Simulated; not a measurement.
No67+, configuration [Ar] 3d10 4s2 4p5. Method: Dirac Kohn-Sham, BLYP, spin-unpolarised, spherical densities, finite nucleus; open shells fill j = l - 1/2 first; Fermi nuclear charge, rms radius 5.9 fm (estimated from 0.836 A^(1/3) + 0.57 fm); computed with a radial shooting solver on a logarithmic mesh with Libxc functionals.

Radial electron density D(r) = 4 pi r^2 rho(r):

r (bohr),D(r) (e/bohr)
0.001267,53.72
0.001611,69.26
0.002031,86.87
0.002582,107.2
0.003256,127.5
0.00414,147.1
0.005263,162.1
0.006637,169.2
0.008437,167.3
0.01064,158.3
0.01353,148.1
0.01706,146.9
0.02169,161.2
0.02735,184.6
0.03477,198.7
0.0442,185.4
0.05574,158.4
0.07085,152.5
0.08936,174.5
0.1136,175.1
0.1433,124.7
0.1821,70.11
0.2297,50.90
0.292,34.62
0.3712,12.19
0.4681,1.873
0.595,0.09245
0.7504,0.001476

D(r) has 3 maxima, at r = 0.00713, 0.0350, 0.102 bohr, and minima at 0.0156, 0.0654 bohr, inside which lie 2.15, 10.77 electrons.

Run time: the calculation behind this needed 0.1 s of wall time on one thread (processor not recorded).
